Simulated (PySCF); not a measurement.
Ligands exchanged one at a time, Si OCH3-I. All species are isolated molecules in the gas phase. One relaxed conformer stands for each flexible species; it need not be the lowest. Strings in code marks are SMILES.

Method: M06-2X/def2-TZVP // PBE0-D3(BJ)/def2-SVP (PySCF). All candidates: neutral, multiplicity 1. Delta-SCF ions had no search for a lower state. Excitations are Tamm–Dancoff values on a coarser integration grid. The basis has no diffuse functions, so Rydberg states are missing or too high.

- T1 excitation (TDA): 4.28 eV
- vertical ionisation energy (Delta-SCF): 9.66 eV
- HOMO: -8.72 eV

Q: Say which member has these values.
(A) `CO[Si](I)(OC)OC`
(B) `CO[Si](I)(I)OC` (C–O–Si–I torsion 180°, I–Si–O–C torsion -62°)
(C) `CO[Si](I)(I)I` (C–O–Si–I torsion 60°)

A: C, `CO[Si](I)(I)I` (C–O–Si–I torsion 60°). The others give `CO[Si](I)(OC)OC`: 6.13 eV, 9.66 eV, -8.81 eV; `CO[Si](I)(I)OC` (C–O–Si–I torsion 180°, I–Si–O–C torsion -62°): 4.96 eV, 9.62 eV, -8.68 eV
